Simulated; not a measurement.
Reaction (ligand exchange at a Ge–Se bond): `C[Se][GeH2][F]` + `[CH3][Zn][TeH]` → `[CH3][Zn][Te][GeH2][F]` + `C[SeH]`

Program: an electronic-structure code. Geometries: PBE0-D4/def2-TZVP. ΔE: electronic, gas phase. CBS: MP2 limit from def2 TZ/QZ plus the TZ coupled-cluster correction, frozen cores. DFT in def2-TZVPP. B3LYP here is the variant with VWN-RPA as its local correlation; programs differ in this. Elements past krypton have def2 core potentials. For Ge, Se, Te outer-core shells are correlated without core-valence functions, which leaves a few kJ/mol of doubt a bond. Scalar relativity is left out up to krypton. One conformer a species, not always the lowest.

| level | ΔE (kcal/mol) | difference from CCSD(T)/CBS |
| --- | --- | --- |
| B3LYP-D4 | -4.6 | 1.0 |
| ωB97M-V | -5.9 | -0.3 |
| B2PLYP | -4.6 | 1.0 |
| PBE | -4.1 | 1.5 |
| r2SCAN0 | -5.7 | -0.1 |
| BHLYP | -4.7 | 0.9 |
| RPA@PBE/def2-TZVPP | -5.1 | 0.5 |
| MP2/def2-SVP | -8.8 | -3.2 |
| CCSD/def2-SVP | -8.5 | -2.9 |
| CCSD/CBS(def2) | -5.4 | 0.2 |
| CCSD(T)/CBS | -5.6 | 0 |

Largest T1 diagnostic among the species: 0.013.

Leaving LDA and LC-ωPBE aside and taking each functional with its dispersion term where it has one, the values, not all of them listed here, spread over 2.1 kcal/mol, from ωB97M-V to BLYP-D4. LDA lies −1.1 kcal/mol from PBE without D4. At CCSD(T), def2-SVP lies −3.1 kcal/mol from the extrapolated value and def2-TZVPP +0.5 kcal/mol.

CCSD(T)/CBS has its own doubt, a few kJ/mol and more with outer-core shells, so smaller differences from it don't rank the levels.

Wall times of runs on species here (6 to 10 atoms): BLYP-D4/def2-TZVPP single point (4 runs), 1.3 to 2.2 s each on 2 to 4 threads, plus one NVIDIA H100 GPU for one of the runs; PBE0-D4/def2-TZVP vibrational analysis (4 runs), 43 to 93 s each on 2 to 4 threads, plus one NVIDIA H100 GPU for one of the runs. They ran on various AMD EPYC, Arm Neoverse and Intel Xeon processors (where recorded). Some hosts and some GPUs were shared, so the times are rough. The program was a development build.
